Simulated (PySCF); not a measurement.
silylmethoxysilane (CH8OSi2), SMILES [SiH3]CO[SiH3].

Coordinates come from a B3LYP-D3(BJ)/def2-SVP optimisation. One conformer was computed; it need not be the lowest.

Two levels are set side by side: PBE/def2-TZVP (PySCF) and CAM-B3LYP/def2-TZVP (PySCF). Same geometry, gas phase. Differences are taken from unrounded values.

```tsv
quantity	CAM-B3LYP	PBE	PBE minus CAM-B3LYP
orbital gap (eV)	10.07	5.42	-4.65
highest occupied level (eV)	-9.06	-6.28	2.78
lowest empty level (eV)	1.01	-0.85	-1.86
dipole moment (D)	0.99	0.90	-0.09
mean polarisability (bohr³)	68.5	72.5	4.0
```

Without exact exchange PBE keeps part of each electron's self-repulsion, which lifts occupied levels and narrows the gap. PBE's more diffuse valence density responds more strongly to a field. Differences between two approximate levels are no errors against the true value.

Rough cost on one machine, each run with all the roots and properties that it gave: CAM-B3LYP against PBE within a factor of 2.
